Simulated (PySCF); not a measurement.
# Worked example: refractive index and permittivity of the vapour

Al2(mu-F)2(F)4 (Al₂F₆), SMILES [F][Al]([F])[F].[F][Al]([F])[F] (of the two monomers; the molecule is their bridged dimer), neutral, multiplicity 1.

Geometry optimised at r2SCAN-D4/def2-SVP. The isomer is the one that the SMILES or the coordinates give; other isomers of the formula were not compared.

HF/def2-TZVP (PySCF) gives a mean static polarisability of 29.4 bohr³ and a dipole moment of 0.00 D. Take an ideal gas at 298.15 K and 0.1 bar, whether or not the substance is that volatile.

Question: Work out n − 1 in the optical limit and the static ε − 1.

Answer: 
Polarisability volume α' = 29.4 × 0.148185 = 4.36 Å³. Number density N = p/kT = 2.43e-6 Å⁻³.
Dilute limit of Lorentz–Lorenz: n − 1 = 2π N α' = 6.6e-5.
Orientation term of Debye: μ²/(3kT) = 8.098 Å³ × μ²(D²) = 0.00 Å³.
ε − 1 = 4π N (α' + μ²/3kT) = 0.00013. With no permanent dipole, ε equals n² in this model. Vibrational polarisation and dispersion are left out.
